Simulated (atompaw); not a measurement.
## fluorine: PAW (atompaw) pseudisation with LDA (PW92), scalar-relativistic reference atom.

Input for atompaw 4.2.0.5:

```
F 9
LDA-PW scalarrelativistic loggrid 1500 logderivrange -5 5 251
2 2 0 0 0 0
2 1 4.5
0 0 0
c
v
v
2
1.70 1.30 1.65 1.45
y
-0.7
n
y
-1.05
n
y
0.3
y
2.4
n
custom polynom gramschmidtortho sinc
3 0 ultrasoft
1.70
1.70
1.70
1.70
1.70
1.70
PWSCFOUT
UPFDX 0.0125d0 UPFXMIN -7.d0 UPFZMESH 9.d0
END
```

Command:

```bash
atompaw < F.input > F.log
```

Output (summary file):

```
Completed calculations for F (AE)

 Exchange-correlation type: LDA, Perdew-Wang correlation

 Radial integration grid is logarithmic
 r0 =   8.4897475E-04 h =   7.6407728E-03   n =      1500 rmax =   8.0000000E+01

 Scalar relativistic calculation

 AEatom converged in  21 iterations
   nz     =   9.00
   delta  =       8.205965942537E-17

 All Electron Orbital energies:
  n  l      occupancy      energy
  1  0      2.0000000E+00 -4.9140930E+01
  2  0      2.0000000E+00 -2.7876483E+00
  2  1      4.5000000E+00 -1.4259132E+00

 Total energy
   Total                    :     -197.81687833416444

 ---
 Completed calculations for F (SC)

 Exchange-correlation type: LDA, Perdew-Wang correlation

 Radial integration grid is logarithmic
 r0 =   8.4897475E-04 h =   7.6407728E-03   n =      1500 rmax =   8.0000000E+01

 Scalar relativistic calculation

 SCatom converged in   1 iterations
   nz     =   9.00
   delta  =       2.368187607232E-19

 Valence Electron Orbital energies:
  n  l      occupancy      energy
   2  0      2.0000000E+00 -2.7876483E+00
   2  1      4.5000000E+00 -1.4259132E+00

 Total energy
   Total                    :     -197.81687833420062
   Valence                  :      -57.36569375015050

 PAW parameters:
       lmax =            2
         rc =    1.6999324013727517
        irc =          996
   rc_shape =    1.3008375261375502
    rc_vloc =    1.6613899778275696
    rc_core =    1.4589114408994974
   Vloc: Non norm-conserving form with l= 3;e=   0.0000E+00
   Projector type: polynomial pseudization + Gram-Schmidt ortho.
   Sinc^2 compensation charge shape zeroed at   1.3008E+00

 Number of basis functions     6
 No.   n  nodes  l      Energy         Cp coeff         Occ
  1    2    1    0   -0.2787648E+01  0.1000000E+01  0.2000000E+01
  2  999    2    0   -0.7000000E+00 -0.1010912E+00  0.0000000E+00
  3    2    0    1   -0.1425913E+01  0.1000000E+01  0.4500000E+01
  4  999    1    1   -0.1050000E+01 -0.7129805E-03  0.0000000E+00
  5  999    0    2    0.3000000E+00  0.1000000E+01  0.0000000E+00
  6  999    1    2    0.2400000E+01 -0.2066423E-01  0.0000000E+00

 Eigenvalues of overlap operator (in the basis of projectors):
    1        2.31244608E-02
    2        8.62973672E-01
    3        1.63058782E+00
    4        3.05445702E+00
    5        8.91177471E+00
    6        1.51312321E+01

 Orbital leakage outside PAW augmentation regions
   orb  is_core?  %out_of_sphere
   1 0    T           0.00
   2 0    F           7.36
   2 1    F          12.25

 Summary of PAW energies
   Total valence energy     :    -57.36570065467652
   Smooth energy            :     17.68981497196307
   One center               :    -75.05551562663959
   Smooth kinetic           :     12.29282054374198
   Vloc energy              :      2.60489683138772
   Smooth exch-corr         :     -4.29813482263636
   One-center xc            :    -14.48084911954377
```

The run took about 1.1 s on one core of a shared server CPU.
